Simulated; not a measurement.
`C[S][Al]([OH])[SiH3]` + `OC(O)=S` → `OC(=S)O[SiH3]` + `C[S][AlH][OH]`  (cleavage of the Si–Al bond)

Gas-phase electronic energies from the program, PBE0-D4/def2-TZVP geometries. CCSD(T)/CBS adds triple-zeta CCSD(T) − MP2 to the extrapolated MP2 energy (def2 sets, frozen cores). DFT in def2-TZVPP. One conformer a species, not always the lowest.

`C[S][Al]([OH])[SiH3]`:

```xyz
12

C     1.671    1.179    0.794
S     1.442   -0.515    1.423
Al   -0.316   -1.169    0.315
O    -0.934   -2.721    0.595
Si   -1.438    0.256   -1.322
H     2.702    1.286    0.460
H     1.475    1.889    1.597
H     1.009    1.401   -0.044
H    -0.572   -3.348    1.220
H    -2.493   -0.485   -2.066
H    -0.469    0.801   -2.316
H    -2.077    1.427   -0.655
```

`OC(O)=S`:

Cartesian coordinates in Å:
```
O 0.145 -0.135 -1.021
C -0.006 0.211 0.260
O -0.315 -0.841 0.995
S 0.166 1.719 0.842
H 0.369 0.671 -1.504
H -0.360 -1.624 0.427
```

`OC(=S)O[SiH3]`:

Z-matrix (Å, degrees):
```
Si
O 1 1.701
H 1 1.480 2 101.0
H 1 1.477 2 110.3 3 -117.3
H 1 1.477 2 110.3 3 117.3
C 2 1.308 1 120.0 3 -180.0
S 6 1.644 2 125.0 1 0.0
O 6 1.322 2 110.2 1 -180.0
H 8 0.966 6 106.9 2 180.0
```

`C[S][AlH][OH]`:

```xyz
9

C    -1.718    0.249    0.376
S    -0.653   -0.504   -0.899
Al    1.308   -0.067   -0.074
O     2.715   -0.554   -0.874
H    -1.133    0.688    1.185
H    -2.324    1.026   -0.087
H    -2.369   -0.521    0.788
H     1.436    0.715    1.287
H     2.737   -1.032   -1.701
```

```csv
level,ΔE (kJ/mol)
ωB97X-V,-83.8
HF/def2-TZVPP,-102.7
```

Task: What does CCSD(T)/CBS give? (Best estimate.)

Result: the program gave: -85.9 kJ/mol. The listed levels differ from it by 2.1, -16.8 kJ/mol.

Largest T1 diagnostic among the species: 0.016.

From PBE to PBE0 (25 % exact exchange), in def2-TZVPP and without D4, ΔE moves by −6.9 kJ/mol. In def2-TZVPP, CCSD(T) changes the Hartree–Fock value by +18.7 kJ/mol (the triples alone add +1.8 kJ/mol) and MP2 changes it by +8.7 kJ/mol.

CCSD(T)/CBS has its own doubt, a few kJ/mol and more with outer-core shells, so smaller differences from it don't rank the levels.

Wall-clock times of runs on species here (6 to 12 atoms): PBE0-D4/def2-TZVPP single point (4 runs), 1.2 to 4.7 s each on 2 to 4 threads; wB97X-V/def2-TZVPP single point (4 runs), 2.9 to 11 s each on 2 to 4 threads; PBE0-D4/def2-TZVP relaxation (4 runs), 9 to 32 s each on 2 to 4 threads; PBE0-D4/def2-TZVP vibrational analysis (2 runs), 34 s to 2.5 min each on 2 threads; CCSD(T)/def2-TZVPP single point (4 runs), 15 s to 3.1 min each on 2 to 4 threads. They ran on various Arm Neoverse and Intel Xeon processors. The hosts were shared with other jobs. The program was a development build.
